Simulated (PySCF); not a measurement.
Isomers of C5H7O2P, one conformer each; single-point electronic energies without zero-point terms and without any empirical dispersion term.

All values: PBE0/pcSseg-1 (PySCF, non-relativistic), each on one gas-phase PBE0-D3(BJ)/def2-SVP geometry that isn't relaxed in the solvent. The solvent is an IEF-PCM continuum (cavity from Bondi-type radii × 1.2). The model holds no explicit solvent molecules, cavitation or dispersion.

| isomer | relative energy, gas (kcal/mol) | dipole (D) |
| --- | --- | --- |
| `COc1cpc(C)o1` | 0.0 | 2.85 |
| `C=C[P@](=O)(O)C#CC` | 3.7 | 3.28 |
| `C#C[P@@](C)(=O)C(C)=O` | 16.6 | 2.32 |

Problem. How do the relative energies look in chloroform (ε = 4.711)?

Solution. 
| isomer | relative energy, solvent (kcal/mol) | E(solvent) − E(gas) (kcal/mol) | dipole in solvent (D) |
| --- | --- | --- | --- |
| `COc1cpc(C)o1` | 1.6 | -3.0 | 3.49 |
| `C=C[P@](=O)(O)C#CC` | 0.0 | -8.3 | 4.00 |
| `C#C[P@@](C)(=O)C(C)=O` | 13.2 | -8.1 | 2.80 |

`C=C[P@](=O)(O)C#CC` becomes the lowest. Conformers: `[CH3:1][O:2][c:3]1[cH:4][p:5][c:6]([CH3:7])[o:8]1` with C1–O2–C3–C4 178°; `[CH2:1]=[CH:2][P@:3](=[O:4])([OH:5])[C:6]#[C:7][CH3:8]` with C1–C2–P3–O4 -5°, C2–P3–O5–H 137°; `[CH:1]#[C:2][P@@:3]([CH3:4])(=[O:5])[C:6]([CH3:7])=[O:8]` with C2–P3–C6–C7 -95°. `C=C[P@](=O)(O)C#CC` gains most from the continuum, and it has the largest gas-phase dipole. The gains span 5.3 kcal/mol, the gas-phase energies 16.6 kcal/mol.

Timing: 6 timed runs behind this (PBE0/pcSseg-1 NMR shielding; inputs of 15 atoms) needed 15 to 38 s of wall time each (median 25 s), on one thread of Arm Neoverse V1 or Intel Xeon 6975P-C (where recorded). Some hosts were shared with other jobs.
